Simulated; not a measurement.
Reaction (ligand exchange at a Zr–O bond): `C[O][Zr]([F])([F])[Br]` + HBr → `[F][Zr]([F])([Br])[Br]` + CH₃OH

Gas-phase electronic energies from the program, PBE0-D4/def2-TZVP geometries. CCSD(T)/CBS is the MP2 limit (def2-TZVPP, def2-QZVPP) plus CCSD(T) − MP2 in def2-TZVPP, frozen cores. This one scheme is used for every species. Elements past krypton have def2 core potentials. For Br, Zr outer-core shells are correlated without core-valence functions, which leaves a few kJ/mol of doubt a bond. Scalar relativity is left out up to krypton. One conformer a species, not always the lowest.

```csv
species,CCSD(T)/CBS(def2) energy (Eh)
`C[O][Zr]([F])([F])[Br]`,-2935.22368
HBr,-2573.91920
`[F][Zr]([F])([Br])[Br]`,-5393.52850
CH₃OH,-115.61712
```

Q: Work out ΔE.

A: ΔE = (-5393.52850) + (-115.61712) − (-2935.22368) − (-2573.91920) = -0.00274 Eh = -7.2 kJ/mol.

Q: What do rigid-rotor, harmonic-oscillator terms from PBE0-D4/def2-TZVP frequencies (298.15 K, 1 bar) make of the CCSD(T)/CBS value? (Best estimate.)

A: The calculation gave: ΔZPE = +12.2 kJ/mol, ΔH = +2.4 kJ/mol, ΔS = -4 J/(mol·K), ΔG = +3.6 kJ/mol. Modes under 50 cm⁻¹ make the entropy rough.

Largest T1 diagnostic among the species: 0.015.

In def2-TZVPP, CCSD(T) changes the Hartree–Fock value by +6.5 kJ/mol (the triples alone add −0.6 kJ/mol) and MP2 changes it by +4.5 kJ/mol. From BLYP to BHLYP (50 % exact exchange), in def2-TZVPP and without D4, ΔE moves by −5.4 kJ/mol. Leaving LDA and LC-ωPBE aside and taking each functional with its dispersion term where it has one, the values, not all of them listed here, spread over 15.4 kJ/mol, from r2SCAN0-D4 to CAM-B3LYP-D4. LDA lies +6.4 kJ/mol from PBE without D4.

Wall-clock times of runs on species here (2 to 9 atoms): PBE0-D4/def2-TZVPP single point (4 runs), 0.5 to 15 s each on 2 to 4 threads; PBE0-D4/def2-TZVP vibrational analysis (4 runs), 3.5 s to 3.4 min each on 2 to 4 threads, plus one NVIDIA H100 GPU for one of the runs. They ran on AMD EPYC 7R13 or Intel Xeon at 2.5 GHz (where recorded). Some hosts and some GPUs were shared with other jobs. The program was a development build.
